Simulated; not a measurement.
System: sum formula ZnOH (charge +1, singlet). SMILES: [Zn+][OH]

Atoms: Zn1, O2, H3. Bonds: Zn1-O2, O2-H3.

Optimised bond lengths (Å) and angles (degrees) at several levels: r2SCAN/def2-TZVP with the program; B3LYP-D3(BJ)/def2-TZVP with the program; PBE0/def2-TZVP with the program.

```tsv
coordinate	r2SCAN/def2-TZVP	B3LYP-D3(BJ)/def2-TZVP	PBE0/def2-TZVP
Zn1-O2	___	1.771	1.755
O2-H3	___	0.973	0.969
Zn1-O2-H3	___	113.6	113.9
```

Fill in the missing entries.


- Zn1-O2, r2SCAN/def2-TZVP: 1.754
- O2-H3, r2SCAN/def2-TZVP: 0.973
- Zn1-O2-H3, r2SCAN/def2-TZVP: 113.1
